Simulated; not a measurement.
`[CH3][AlH][C](=O)S`. Total charge 0; spin multiplicity 1.

Cartesian coordinates in Å:
```
C 0.9247 -1.0912 0.6572
Al -0.7317 -0.0702 0.7303
C -1.1180 1.2707 -0.7350
O -2.1203 1.9332 -0.7590
S 0.1006 1.4806 -2.0673
H 1.0158 -1.7837 1.4975
H 1.8007 -0.4334 0.6748
H 0.9921 -1.6791 -0.2647
H -1.8305 -0.1971 1.8606
H 0.9666 0.5702 -1.5944
```

Problem. Give the diagnostics of a CCSD(T)/def2-TZVPP run (frozen core). (Estimate.)

Solution. The calculation gave: T1 = 0.0162, largest single amplitude 0.034, largest double 0.052, (T) share of the correlation energy 4.4 %, 11 CCSD cycles. The RHF solution is stable towards an unrestricted one. T1 lies under the customary mark of 0.02 for closed shells.
